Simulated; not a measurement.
A set of 12 reactions (redistribution), with CCSD(T)/CBS values in kJ/mol:

```json
{"reaction": "`C[CH2][AlH][SiH3]` + `C[Te]BF` → `C[CH2][Al]([F])[SiH3]` + `B[Te]C`", "ΔE": "-81.7"}
{"reaction": "`[SiH3][SiH2]BCl` + `NC[S][GeH3]` → `[SiH3][SiH2][S][GeH3]` + `NCBCl`", "ΔE": "-121.0"}
{"reaction": "`C[CH2][AlH][SiH3]` + `CBBF` → `C[CH2][AlH][CH3]` + `FBB[SiH3]`", "ΔE": "19.3"}
{"reaction": "`B[SiH2][SiH2]CF` + `NC[SiH2]F` → `B[SiH2]CN` + `FC[SiH2][SiH2]F`", "ΔE": "40.6"}
{"reaction": "`O[CH]([AlH2])[SiH3]` + `N[SiH2]NCO` → `N[SiH2]N[CH2][AlH2]` + `OC(O)[SiH3]`", "ΔE": "8.5"}
{"reaction": "`O[SiH2][SnH2][SiH3]` + `[SiH3]BCl` → `[SiH3][SnH2][SiH3]` + `OB([SiH3])Cl`", "ΔE": "-69.7"}
{"reaction": "`CCBBO` + `CB([SiH3])[SiH3]` → `OBB[SiH3]` + `CCB(C)[SiH3]`", "ΔE": "-9.9"}
{"reaction": "`[CH3][Ge]([NH2])([Cl])[Cl]` + `O[SiH]1CN1` → `[CH3][Ge]([NH2])([OH])[Cl]` + `Cl[SiH]1CN1`", "ΔE": "33.7"}
{"reaction": "`[OH][GeH2][SiH2][SiH3]` + `CB(O)F` → `[OH][GeH2][F]` + `CB(O)[SiH2][SiH3]`", "ΔE": "113.2"}
{"reaction": "`CC[SiH2]S` + `N[SiH2]OCO` → `OCO[SiH2]S` + `CC[SiH2]N`", "ΔE": "8.5"}
{"reaction": "`[SiH3][SeH]` + `BO[CH2][GeH3]` → `[SiH3][Se][GeH3]` + `BOC`", "ΔE": "-89.4"}
{"reaction": "`C[Si](C)(C)[Al]([F])[F]` + `BC1CC1` → `[F][Al]([F])[CH]1CC1` + `B[Si](C)(C)C`", "ΔE": "53.8"}
```

Calculated with an electronic-structure code (gas phase, PBE0-D4/def2-TZVP geometries, no zero-point term in ΔE). CBS: MP2 limit from def2 TZ/QZ plus the TZ coupled-cluster correction, frozen cores. This one scheme is used for every species. Functionals use def2-TZVPP. B3LYP here is the variant with VWN-RPA as its local correlation; programs differ in this. Elements past krypton have def2 core potentials. For Ge, Se, Sn, Te outer-core shells are correlated without core-valence functions, which leaves a few kJ/mol of doubt a bond. Scalar relativity is left out up to krypton. One conformer a species, not always the lowest. Close contacts that the SMILES don't draw, and that count in the energies: F···B 1.84 Å in `B[SiH2][SiH2]CF`.

Give the mean, mean absolute and largest difference (level minus CCSD(T)/CBS, kJ/mol) for: PBE-D4, r2SCAN-D4, PBE0-D4, B3LYP-D4, ωB97X-V, B2PLYP, PBE, PBE0, MP2/def2-TZVPP, SCS-MP2/def2-TZVPP, CCSD/def2-TZVPP, SCS-MP2/def2-QZVPP, MP2/CBS(def2), CCSD/CBS(def2). (An estimate is asked.)

The calculation gave: 
```json
{"level": "PBE-D4", "mean": "2.4", "mean absolute": "5.5", "largest": "13.3"}
{"level": "r2SCAN-D4", "mean": "0.9", "mean absolute": "2.8", "largest": "7.5"}
{"level": "PBE0-D4", "mean": "1.8", "mean absolute": "4.0", "largest": "11.8"}
{"level": "B3LYP-D4", "mean": "0.6", "mean absolute": "2.5", "largest": "7.7"}
{"level": "ωB97X-V", "mean": "0.3", "mean absolute": "2.5", "largest": "9.6"}
{"level": "B2PLYP", "mean": "0.0", "mean absolute": "1.7", "largest": "-4.3"}
{"level": "PBE", "mean": "2.4", "mean absolute": "5.5", "largest": "13.5"}
{"level": "PBE0", "mean": "1.8", "mean absolute": "3.9", "largest": "11.3"}
{"level": "MP2/def2-TZVPP", "mean": "-0.7", "mean absolute": "1.8", "largest": "4.6"}
{"level": "SCS-MP2/def2-TZVPP", "mean": "-1.0", "mean absolute": "1.7", "largest": "-5.0"}
{"level": "CCSD/def2-TZVPP", "mean": "0.0", "mean absolute": "2.1", "largest": "-6.1"}
{"level": "SCS-MP2/def2-QZVPP", "mean": "-1.5", "mean absolute": "2.2", "largest": "-5.8"}
{"level": "MP2/CBS(def2)", "mean": "-1.2", "mean absolute": "2.4", "largest": "-8.2"}
{"level": "CCSD/CBS(def2)", "mean": "-0.5", "mean absolute": "1.5", "largest": "-7.0"}
```

The largest T1 diagnostic in the set is 0.015, for `B[Te]C` (customary mark 0.02).

CCSD(T)/CBS is a level of theory with its own doubt, and the functionals carry their triple-zeta basis error, so these figures describe this set and don't rank the functionals.

Wall times of runs on species here (6 to 16 atoms): PBE-D4/def2-TZVPP single point (47 runs), 0.9 to 4.5 s each on 2 to 4 threads, plus one NVIDIA H100 GPU for 2 of the runs; CCSD(T)/def2-QZVPP single point (2 runs), 3.1 to 5.5 s each on one NVIDIA H100 GPU, with 2 threads; B3LYP-D4/def2-TZVPP single point (47 runs), 1.2 to 10 s each on 2 to 4 threads, plus one NVIDIA H100 GPU for 2 of the runs; wB97X-V/def2-TZVPP single point (47 runs), 2.7 to 14 s each on 2 to 4 threads, plus one NVIDIA H100 GPU for 2 of the runs; PBE0-D4/def2-TZVP relaxation (47 runs), 6 s to 2.7 min each on 2 to 4 threads, plus one NVIDIA H100 GPU for 3 of the runs; CCSD(T)/def2-TZVPP single point (47 runs), 2.2 s to 22 min each on 2 to 4 threads, plus one NVIDIA H100 GPU for 5 of the runs. They ran on various AMD EPYC, Arm Neoverse and Intel Xeon processors (where recorded). Some hosts and some GPUs were shared with other jobs. The program was a development build.
